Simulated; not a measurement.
Reactions of `FB(F)C(F)(F)F`.

Program: an electronic-structure code. Geometries: PBE0-D4/def2-TZVP. ΔE: electronic, gas phase. CCSD(T)/CBS is the MP2 limit (def2-TZVPP, def2-QZVPP) plus CCSD(T) − MP2 in def2-TZVPP, frozen cores. This one scheme is used for every species, atoms too. Functionals use def2-TZVPP. No spin–orbit coupling; open shells (•) take unrestricted orbitals. Spin–orbit coupling would lower the free atoms: a little for B, C, F. Bonds to Se are less sure, by a few kJ/mol each and by 10 to 20 or more in all where they break to atoms, as the def2 sets lack core-valence functions. Scalar relativity is left out up to krypton. Each species was taken in one conformer, which may not be the lowest.

| reaction | CCSD(T)/CBS(def2) (kcal/mol) |
| --- | --- |
| `FB(F)C(F)(F)F` + `OCBF` → `FBB(F)F` + `OCC(F)(F)F` | 3.8 |
| `FB(F)C(F)(F)F` + `OC(F)F` → `FC(F)OC(F)(F)F` + `FBF` | 6.3 |
| `FB(F)C(F)(F)F` → B• + C• + 5 F• | 744.5 |
| `FB(F)C(F)(F)F` + `C=CC(O)F` → `OC(F)B(F)F` + `C=CC(F)(F)F` | ? |
| `FB(F)C(F)(F)F` → `FB(F)F` + `F[C]F` | ? |
| `FB(F)C(F)(F)F` + `FC=C(F)F` → `FC(F)=C(F)C(F)(F)F` + `FBF` | 2.9 |
| `FB(F)C(F)(F)F` + H₂O → `OB(F)F` + `FC(F)F` | -38.2 |
| `FB(F)C(F)(F)F` + `C=N` → `C=NB(F)F` + `FC(F)F` | -22.7 |
| `FB(F)C(F)(F)F` + `COCO` → `COB(F)F` + `OCC(F)(F)F` | -44.1 |
| `FB(F)C(F)(F)F` + `C[SeH]` → `C[Se]B(F)F` + `FC(F)F` | ? |

Fill in the missing values. (Estimate.)

Computed: `FB(F)C(F)(F)F` + `C=CC(O)F` → `OC(F)B(F)F` + `C=CC(F)(F)F`: -2.1 kcal/mol; `FB(F)C(F)(F)F` → `FB(F)F` + `F[C]F`: +18.0 kcal/mol; `FB(F)C(F)(F)F` + `C[SeH]` → `C[Se]B(F)F` + `FC(F)F`: -22.0 kcal/mol.

Largest T1 diagnostic: 0.017, for `F[C]F`.

Wall-clock times of runs on species here (3 to 10 atoms): PBE0-D4/def2-TZVPP single point (23 runs), 0.2 to 8 s each on 2 to 4 threads, plus one NVIDIA H100 GPU for one of the runs; PBE0-D4/def2-TZVP vibrational analysis (19 runs), 0.8 s to 1.9 min each on 2 to 4 threads, plus one NVIDIA H100 GPU for one of the runs. They ran on various AMD EPYC, Arm Neoverse and Intel Xeon processors (where recorded). Some hosts and some GPUs were shared, and the program was a development build.
